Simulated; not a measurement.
Reactions of `BN(C)[SiH2]N`.

Isolated molecules relaxed with PBE0-D4/def2-TZVP; ΔE leaves out vibrations. CCSD(T)/CBS adds triple-zeta CCSD(T) − MP2 to the extrapolated MP2 energy (def2 sets, frozen cores). This one scheme is used for every species. Functionals use def2-TZVPP. def2 core potentials past Kr. For Ge, In outer-core shells are correlated without core-valence functions, which leaves a few kJ/mol of doubt a bond. Scalar relativity is left out up to krypton. Each species was taken in one conformer, which may not be the lowest. Close contacts that the SMILES don't draw, and that count in the energies: H···Al 2.00 Å in `N[SiH2][AlH][S][SiH3]`.

| reaction | CCSD(T)/CBS(def2) (kcal/mol) |
| --- | --- |
| `BN(C)[SiH2]N` + `C[SiH2][SiH](F)[SiH3]` → `N[SiH2][SiH](F)[SiH3]` + `BN(C)[SiH2]C` | 3.6 |
| `BN(C)[SiH2]N` + `FC1N[SiH2]1` → `BN1[SiH2]C1F` + `CN[SiH2]N` | 2.6 |
| `BN(C)[SiH2]N` + `C[Si](O)(S)Cl` → `BN(C)[SiH2]S` + `C[Si](N)(O)Cl` | -0.6 |
| `BN(C)[SiH2]N` + `O[SiH2][GeH3]` → `BO[SiH2][GeH3]` + `CN[SiH2]N` | ? |
| `BN(C)[SiH2]N` + `N[SiH](F)S` → `N[SiH2]S[SiH](N)F` + `BNC` | -6.3 |
| `BN(C)[SiH2]N` + `[CH3][AlH][S][SiH3]` → `N[SiH2][AlH][S][SiH3]` + `BN(C)C` | 28.6 |
| `BN(C)[SiH2]N` + `[AlH2][SH]` → `N[SiH2][S][AlH2]` + `BNC` | -6.1 |
| `BN(C)[SiH2]N` + `[OH][GeH3]` → `[BH2][GeH2][OH]` + `CN[SiH2]N` | ? |
| `BN(C)[SiH2]N` + `[OH][InH][SH]` → `BN(C)[SiH3]` + `[NH2][In]([OH])[SH]` | ? |
| `BN(C)[SiH2]N` + `SBS` → `BSBS` + `CN[SiH2]N` | 15.4 |

(1) Fill in the missing values. (An estimate is asked.)

Largest T1 diagnostic: 0.016, for `[OH][InH][SH]`.

Answers

(1) The calculation gave: `BN(C)[SiH2]N` + `O[SiH2][GeH3]` → `BO[SiH2][GeH3]` + `CN[SiH2]N`: +0.7 kcal/mol; `BN(C)[SiH2]N` + `[OH][GeH3]` → `[BH2][GeH2][OH]` + `CN[SiH2]N`: +36.6 kcal/mol; `BN(C)[SiH2]N` + `[OH][InH][SH]` → `BN(C)[SiH3]` + `[NH2][In]([OH])[SH]`: +12.3 kcal/mol.

Wall times of runs on species here (5 to 15 atoms): PBE0-D4/def2-TZVPP single point (27 runs), 0.4 to 7 s each on 2 to 4 threads, plus one NVIDIA H100 GPU for 2 of the runs; PBE0-D4/def2-TZVP vibrational analysis (16 runs), 11 s to 5 min each on 2 to 4 threads. They ran on various AMD EPYC, Arm Neoverse and Intel Xeon processors (where recorded). Some hosts and some GPUs were shared with other jobs. The program was a development build.
